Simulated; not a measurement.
Species: the protactinium ion Pa4+. Configuration: [Xe] 4f14 5d10 5f1 6p6 6d2 (not the ground configuration). All-electron calculation, scalar-relativistic Kohn-Sham, OLYP, spin-polarised, spherical densities, point nucleus; open shells are filled with parallel spins first (spin-orbit coupling, left out, can overturn this in heavy ions). Program: a radial shooting solver on a logarithmic mesh with Libxc functionals.

Unscreened Slater integrals over Kohn-Sham orbitals (hartree). They are taken over the spin-up orbitals. Empty in this configuration: 6s.

integral      value
F0(6d,6d)   0.39841
F2(6d,6d)   0.21827
F4(6d,6d)   0.14948
F0(6d,5f)   0.47145
F2(6d,5f)   0.18208
F4(6d,5f)   0.10325
G1(6d,5f)   0.10371
G3(6d,5f)  0.082841
G5(6d,5f)  0.064151
F0(6d,6p)   0.44415
F2(6d,6p)   0.22605
G1(6d,6p)   0.25184
G3(6d,6p)   0.16141
F0(6d,5d)   0.49912
F2(6d,5d)   0.13141
F4(6d,5d)  0.060498
G0(6d,5d)  0.025617
G2(6d,5d)  0.033995
G4(6d,5d)  0.029379
F0(6d,6s)   0.46390
G2(6d,6s)   0.13562
F0(5f,5f)   0.68732
F2(5f,5f)   0.34771
F4(5f,5f)   0.22793
F6(5f,5f)   0.16749
F0(5f,6p)   0.57662
F2(5f,6p)   0.26988
G2(5f,6p)   0.18494
G4(5f,6p)   0.13759
F0(5f,5d)   0.80075
F2(5f,5d)   0.37950
F4(5f,5d)   0.24346
G1(5f,5d)   0.44575
G3(5f,5d)   0.27548
G5(5f,5d)   0.19655
F0(5f,6s)   0.64342
G3(5f,6s)   0.21469
F0(6p,6p)   0.52152
F2(6p,6p)   0.28828
F0(6p,5d)   0.62886
F2(6p,5d)   0.21959
G1(6p,5d)  0.066597
G3(6p,5d)  0.064011
F0(6p,6s)   0.56098
G1(6p,6s)   0.35676
F0(5d,5d)    1.0025
F2(5d,5d)   0.53285
F4(5d,5d)   0.36321
F0(5d,6s)   0.72179
G2(5d,6s)   0.12802
F0(6s,6s)   0.61687

Derived for the open shells (J is the average intra-shell exchange parameter used in DFT+U). 5f: F4/F2 = 0.656, F6/F2 = 0.482, J = (286 F2 + 195 F4 + 250 F6)/6435 = 0.02887 hartree. 6d: Racah B = F2/49 - 5 F4/441 = 0.002760 hartree, C = 35 F4/441 = 0.01186 hartree, C/B = 4.30, F4/F2 = 0.685, J = (F2 + F4)/14 = 0.02627 hartree.

The calculation behind this took 0.37 s of wall time on one thread (processor not recorded).
